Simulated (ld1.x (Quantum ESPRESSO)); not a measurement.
# LDA (PZ) PAW dataset for potassium, scalar-relativistic all-electron reference.

- Element: potassium
- Generator: ld1.x (Quantum ESPRESSO) 7.5
- Type: PAW
- Functional: LDA (PZ)
- Relativity: scalar-relativistic
- Frozen core: [Ne] 3s2
- Valence charge: 7
- Reference configuration: 3p6 4s1 4p0
- Partial waves: 4s (bound): rcut 2.50, rcutus 3.40 bohr; 4s channel at 0.3 Ry: rcut 2.50, rcutus 3.40 bohr; 3p (bound): rcut 2.00, rcutus 2.65 bohr; 4p (bound, empty): rcut 2.00, rcutus 2.65 bohr; 3d channel at -0.15 Ry: rcut 2.80, rcutus 3.50 bohr; 3d channel at 2.4 Ry: rcut 2.80, rcutus 3.50 bohr
- Local potential: all-electron potential smoothed inside 3.45 bohr (lloc = -2)
- Core correction: Bessel-smoothed model core inside 1.55 bohr
- Augmentation charge: PSQ, radius 2.10 bohr

All-electron outer shells of the reference configuration (LDA (PZ), scalar-relativistic, ld1.x):

```
shell  level (eV)  outermost node (bohr)  outermost maximum (bohr)
   2p     -280.03                      –                      0.26
   3s      -35.18                   0.48                      1.07
   3p      -18.83                   0.45                      1.15
   4s       -2.43                   1.59                      4.03
   4p       -0.84                   1.88                      5.71
```

(1) Is a potential produced?

Answers

(1) No. ld1.x (Quantum ESPRESSO) 7.5 stopped with "new_paw_hamiltonian: negative rho": the spherical valence density built from the smooth waves and the augmentation charge turned negative at some radius.

The calculation behind this lasted 0.11 s of wall time on one thread (processor not recorded).
